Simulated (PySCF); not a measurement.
Someone meant to run HF/cc-pVDZ (PySCF) on lithium hydride (HLi), singlet, at a GFN2-xTB geometry (such geometries of metal compounds can be far from the true shape).

PySCF was given this input:
```python
from pyscf import gto, scf

mol = gto.M(
    atom='''
Li   -0.00000000   -0.00000000   -0.64923775
H     0.00000000    0.00000000    1.94771322
''',
    basis='cc-pvdz',
    charge=0,
    spin=0,
    verbose=4,
)

mf = scf.RHF(mol)
mf.kernel()
```

What the program printed (banner, timings and long lists left out):

```
PySCF version 2.14.0

[INPUT] verbose = 4
[INPUT] num. atoms = 2
[INPUT] num. electrons = 4
[INPUT] charge = 0
[INPUT] spin (= nelec alpha-beta = 2S) = 0
[INPUT] symmetry False subgroup None
[INPUT] Mole.unit = angstrom
[INPUT] Symbol           X                Y                Z      unit          X                Y                Z       unit  Magmom
[INPUT]  1 Li     0.000000000000   0.000000000000  -0.649237750000 AA    0.000000000000   0.000000000000  -1.226881537229 Bohr   0.0
[INPUT]  2 H      0.000000000000   0.000000000000   1.947713220000 AA    0.000000000000   0.000000000000   3.680644554995 Bohr   0.0

nuclear repulsion = 0.611305970385725
number of shells = 8
number of NR pGTOs = 33
number of NR cGTOs = 19
basis = cc-pvdz
ecp = {}

******** <class 'pyscf.scf.hf.RHF'> ********
method = RHF
initial guess = minao
damping factor = 0
level_shift factor = 0
DIIS = <class 'pyscf.scf.diis.CDIIS'>
diis_start_cycle = 1
diis_space = 8
diis_damp = 0
SCF conv_tol = 1e-09
SCF conv_tol_grad = None
SCF max_cycles = 50
direct_scf = True
direct_scf_tol = 1e-13
Set gradient conv threshold to 3.16228e-05
Initial guess from minao.
init E= -7.71481171645649
  HOMO = -0.226020051460283  LUMO = -0.0501674449475318  gap/eV = 4.78519
cycle= 1 E= -7.92383880569248  delta_E= -0.209  |g|= 0.126  |ddm|= 0.712
  HOMO = -0.220291149577028  LUMO = -0.0269404285708401  gap/eV = 5.26134
cycle= 2 E= -7.93671367114956  delta_E= -0.0129  |g|= 0.0141  |ddm|= 0.223
  HOMO = -0.25005847378364  LUMO = -0.0213613124628578  gap/eV = 6.22317
cycle= 3 E= -7.93706317145638  delta_E= -0.00035  |g|= 0.00521  |ddm|= 0.0433
  HOMO = -0.24883859547275  LUMO = -0.020760510559102  gap/eV = 6.20632
cycle= 4 E= -7.93714082488921  delta_E= -7.77e-05  |g|= 0.00109  |ddm|= 0.0243
  HOMO = -0.248398458921162  LUMO = -0.0210272484287981  gap/eV = 6.18709
cycle= 5 E= -7.93714512178393  delta_E= -4.3e-06  |g|= 0.000115  |ddm|= 0.00598
  HOMO = -0.248303548519088  LUMO = -0.0210599654587695  gap/eV = 6.18361
cycle= 6 E= -7.9371451427076  delta_E= -2.09e-08  |g|= 1.68e-05  |ddm|= 0.000521
  HOMO = -0.248314649836261  LUMO = -0.0210634888295407  gap/eV = 6.18382
cycle= 7 E= -7.93714514316841  delta_E= -4.61e-10  |g|= 1.34e-06  |ddm|= 9.6e-05
  HOMO = -0.248314438872381  LUMO = -0.0210636628939722  gap/eV = 6.18381
Extra cycle  E= -7.9371451431711  delta_E= -2.7e-12  |g|= 3.1e-07  |ddm|= 4.24e-06
converged SCF energy = -7.9371451431711
```

Problem. What went wrong, and how is it mended?

Solution. Coordinates in bohr were typed where the program reads ångström. The run ends without an error, but with the wrong result: -7.93715 Eh against -7.97423 Eh for the correct input (23.27 kcal/mol). Signs: nuclear repulsion 0.61 Eh in place of 1.16 Eh. Mend: convert the coordinates to ångström or declare the unit.
```diff
     atom='''
-Li   -0.00000000   -0.00000000   -0.64923775
-H     0.00000000    0.00000000    1.94771322
+Li   -0.000000   -0.000000   -0.343562
+H     0.000000    0.000000    1.030685
 ''',
```
